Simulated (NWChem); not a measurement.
```
               SMILES  formula  geometry optimised at
-  ------------------  -------  ---------------------
A        [OH2]->[CuH]    CuH3O          PBE0/def2-SVP
B        Cl[SiH](F)Cl  SiHCl2F          PBE0/def2-SVP
C  [F][In]([CH3])[OH]  CH4FInO          PBE0/def2-SVP
D         [SH][Ca][F]    CaHSF          PBE0/def2-SVP
```

Rank by dipole moment, lowest first, as NWChem gives it at RPBE/def2-SVP; def2 core potentials past Kr. Flexible species stand in one conformer each, which need not be the lowest.

B (1.02 D), C (2.30 D), D (4.04 D), A (5.77 D)
